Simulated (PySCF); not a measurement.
These 4 structures share the formula C4H11BO2. Computed with PySCF, PBE0-D3(BJ)/def2-SVP geometry optimisation, gas phase. Energies are electronic, without zero-point or thermal terms, for one conformer each. No frequencies were run at this level. Point groups hold within 0.08 Å.

**Question.** Order them by energy at this level, lowest first, and give relative energies in kJ/mol.
A. `[CH3:1][C:2]([CH3:3])([CH3:4])[B:5]([OH:6])[OH:7]` with C2–B5–O6–H 0°, C2–B5–O7–H 180°
B. `[CH3:1][B:2]([OH:3])[O:4][CH:5]([CH3:6])[CH3:7]` with C1–B2–O3–H 1°, C1–B2–O4–C5 -179°, B2–O4–C5–C6 152°
C. `[CH3:1][O:2][BH:3][O:4][CH:5]([CH3:6])[CH3:7]` with C1–O2–B3–O4 -179°, O2–B3–O4–C5 0°, B3–O4–C5–C6 63°
D. `[CH3:1][CH2:2][B:3]([O:4][CH3:5])[O:6][CH3:7]` with C1–C2–B3–O4 179°, C2–B3–O4–C5 0°, C2–B3–O6–C7 -179°

**Answer.** A (0.0), B (14.6), D (98.8), C (113.8).

As drawn, the lowest has an O–H bond, which the highest lacks.

| SMILES | E (Eh) | E rel (kJ/mol) | dipole (D) | point group | A, B, C (MHz) |
| --- | --- | --- | --- | --- | --- |
| CC(C)(C)B(O)O | -333.84891 | 0.0 | 1.24 | near Cs | 3177, 2170, 1797 |
| CB(O)OC(C)C | -333.84335 | 14.6 | 1.32 | C1 | 4453, 1572, 1367 |
| CCB(OC)OC | -333.81126 | 98.8 | 1.45 | – | 2622, 2311, 1267 |
| COBOC(C)C | -333.80556 | 113.8 | 1.56 | near Cs | 4284, 1578, 1553 |

**Question.** How do the relative energies change in single points at PBE0/pcSseg-1 (no added dispersion term) on the same geometries?

**Answer.** 
| SMILES | PBE0-D3(BJ)/def2-SVP (kJ/mol) | PBE0/pcSseg-1 (kJ/mol) | shift |
| --- | --- | --- | --- |
| CC(C)(C)B(O)O | 0.0 | 0.0 | 0.0 |
| CB(O)OC(C)C | 14.6 | 10.1 | -4.5 |
| CCB(OC)OC | 98.8 | 93.9 | -4.9 |
| COBOC(C)C | 113.8 | 111.1 | -2.7 |

Each column counts from its own lowest isomer. The order is unchanged; the largest shift is 4.9 kJ/mol.

Wall-clock times with 18 atoms in the input: PBE0/pcSseg-1 NMR shielding (4 runs), 29 to 47 s each; PBE0-D3(BJ)/def2-SVP geometry optimisation (4 runs), 64 s to 2.2 min each. They ran on one thread of various Arm Neoverse processors (where recorded). The times give a sense of scale, and aren't a controlled comparison. Some hosts were shared with other jobs, which can slow a run.
